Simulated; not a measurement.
The actinium ion Ac+, configuration [Rn] 7s2.

Method: Dirac Kohn-Sham, PBE, spin-unpolarised, spherical densities, finite nucleus; Fermi nuclear charge, rms radius 5.6697 fm; computed with a radial shooting solver on a logarithmic mesh with Libxc functionals.

Energy parts (eV):
| part | energy |
|---|---|
| total | -701326.54 |
| kinetic | 843604.30 |
| electron-nucleus | -1795645.30 |
| Hartree | 262963.46 |
| exchange-correlation | -12249.00 |

Orbitals (lengths in bohr, moments of r in powers of bohr):
[
 {"orbital": "1s1/2", "occ.": "2", "eigenvalue (eV)": "-106764.0", "<1/r>": "115.6", "<r>": "0.01434", "<r^2>": "0.0002874"},
 {"orbital": "2s1/2", "occ.": "2", "eigenvalue (eV)": "-19696.11", "<1/r>": "29.03", "<r>": "0.05946", "<r^2>": "0.004257"},
 {"orbital": "2p1/2", "occ.": "2", "eigenvalue (eV)": "-18987.27", "<1/r>": "29.00", "<r>": "0.04833", "<r^2>": "0.002951"},
 {"orbital": "2p3/2", "occ.": "4", "eigenvalue (eV)": "-15737.81", "<1/r>": "21.93", "<r>": "0.05815", "<r^2>": "0.004120"},
 {"orbital": "3s1/2", "occ.": "2", "eigenvalue (eV)": "-4915.977", "<1/r>": "10.60", "<r>": "0.1547", "<r^2>": "0.02752"},
 {"orbital": "3p1/2", "occ.": "2", "eigenvalue (eV)": "-4590.594", "<1/r>": "10.51", "<r>": "0.1455", "<r^2>": "0.02479"},
 {"orbital": "3p3/2", "occ.": "4", "eigenvalue (eV)": "-3848.649", "<1/r>": "8.649", "<r>": "0.1632", "<r^2>": "0.03097"},
 {"orbital": "3d3/2", "occ.": "4", "eigenvalue (eV)": "-3321.305", "<1/r>": "8.552", "<r>": "0.1410", "<r^2>": "0.02335"},
 {"orbital": "3d5/2", "occ.": "6", "eigenvalue (eV)": "-3168.207", "<1/r>": "8.163", "<r>": "0.1463", "<r^2>": "0.02500"},
 {"orbital": "4s1/2", "occ.": "2", "eigenvalue (eV)": "-1226.454", "<1/r>": "4.534", "<r>": "0.3376", "<r^2>": "0.1288"},
 {"orbital": "4p1/2", "occ.": "2", "eigenvalue (eV)": "-1080.733", "<1/r>": "4.426", "<r>": "0.3365", "<r^2>": "0.1290"},
 {"orbital": "4p3/2", "occ.": "4", "eigenvalue (eV)": "-890.6876", "<1/r>": "3.785", "<r>": "0.3724", "<r^2>": "0.1575"},
 {"orbital": "4d3/2", "occ.": "4", "eigenvalue (eV)": "-655.2235", "<1/r>": "3.600", "<r>": "0.3710", "<r^2>": "0.1587"},
 {"orbital": "4d5/2", "occ.": "6", "eigenvalue (eV)": "-619.9834", "<1/r>": "3.464", "<r>": "0.3819", "<r^2>": "0.1680"},
 {"orbital": "4f5/2", "occ.": "6", "eigenvalue (eV)": "-311.4609", "<1/r>": "3.180", "<r>": "0.3761", "<r^2>": "0.1665"},
 {"orbital": "4f7/2", "occ.": "8", "eigenvalue (eV)": "-302.5854", "<1/r>": "3.129", "<r>": "0.3817", "<r^2>": "0.1714"},
 {"orbital": "5s1/2", "occ.": "2", "eigenvalue (eV)": "-268.3571", "<1/r>": "1.980", "<r>": "0.7152", "<r^2>": "0.5719"},
 {"orbital": "5p1/2", "occ.": "2", "eigenvalue (eV)": "-213.4301", "<1/r>": "1.868", "<r>": "0.7480", "<r^2>": "0.6285"},
 {"orbital": "5p3/2", "occ.": "4", "eigenvalue (eV)": "-170.8186", "<1/r>": "1.633", "<r>": "0.8280", "<r^2>": "0.7698"},
 {"orbital": "5d3/2", "occ.": "4", "eigenvalue (eV)": "-90.4985", "<1/r>": "1.402", "<r>": "0.9449", "<r^2>": "1.015"},
 {"orbital": "5d5/2", "occ.": "6", "eigenvalue (eV)": "-84.3276", "<1/r>": "1.353", "<r>": "0.9744", "<r^2>": "1.080"},
 {"orbital": "6s1/2", "occ.": "2", "eigenvalue (eV)": "-47.3457", "<1/r>": "0.8265", "<r>": "1.600", "<r^2>": "2.857"},
 {"orbital": "6p1/2", "occ.": "2", "eigenvalue (eV)": "-32.0427", "<1/r>": "0.7277", "<r>": "1.798", "<r^2>": "3.630"},
 {"orbital": "6p3/2", "occ.": "4", "eigenvalue (eV)": "-25.2195", "<1/r>": "0.6348", "<r>": "2.026", "<r^2>": "4.613"},
 {"orbital": "7s1/2", "occ.": "2", "eigenvalue (eV)": "-9.2527", "<1/r>": "0.3194", "<r>": "3.943", "<r^2>": "17.34"}
]

The highest occupied level is 7s1/2 at -9.253 eV. Summed over all electrons, <r^2> = 87.78 bohr^2, which gives a Langevin (diamagnetic) susceptibility term of -69.5 x 10^-6 cm^3/mol. The electron density at the nucleus is 4.846e+06 e/bohr^3.

The calculation behind this took 0.24 s on one thread (processor not recorded).
